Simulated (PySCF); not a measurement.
HNaO, charge +1, doublet, at a GFN2-xTB geometry (such geometries of metal compounds can be far from the true shape) (a state made from the parent by changing its charge; the spin is typed, not shown lowest).

PySCF was given this input:
```python
from pyscf import gto, scf, dft

mol = gto.Mole()
mol.atom = '''
    Na   -0.000000   -0.000000   -0.980155
    O     0.000000    0.000000    1.089810
    H     0.000000    0.000000    2.063217
'''
mol.basis = '6-31g**'
mol.charge = 1
mol.spin = 1
mol.verbose = 4
mol.build()

mf = dft.UKS(mol)
mf.xc = 'wb97m_v'
mf.grids.atom_grid = (99, 590)
mf.grids.prune = None
mf.kernel()
```

Problem. What does this run give for the HOMO energy, <S^2>, Mulliken (on the basis functions themselves) charges in atom order?

Solution. 
- HOMO energy: -17.78 eV
- <S^2>: 0.752
- Mulliken (on the basis functions themselves) charges in atom order: Na1 0.90, O2 -0.31, H3 0.40

These values belong to the state on which the SCF converged, which isn't shown to be the lowest.
